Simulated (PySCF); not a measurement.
Finite-field polarisability of Ne²⁺ (neon, charge +2)

[He] 2s2 2p4, high-spin 3P determinant. Computed with PySCF 2.14 in aug-cc-pVTZ (5s4p3d2f, 46 functions), with no relativity, point nucleus. Frozen: 1s2. Energy changes in a uniform field (μhartree):

```csv
axis,F (au),HF,MP2,CCSD,CCSD(T)
x,0.015,-102.027,-102.521,-102.384,-102.478
x,0.03,-408.117,-410.098,-409.552,-409.928
y,0.017,-98.952,-101.659,-102.050,-102.244
y,0.034,-395.871,-406.707,-408.276,-409.052
```

By symmetry the remaining axis equals x.

Question: Derive α along x at CCSD(T) from the two fields.

Answer: With ΔE = −αF²/2 − γF⁴/24, α = −(16 ΔE(F) − ΔE(2F))/(6F²) = 0.9109 bohr³.

Question: And the mean polarisability at each level?

Answer: The components xx, yy, zz at CCSD(T) are 0.9109, 0.7075, 0.9109, the third axis being equal by symmetry to one of the two computed. Means: HF 0.8328, MP2 0.8420, CCSD 0.8421, CCSD(T) 0.8431 bohr³.
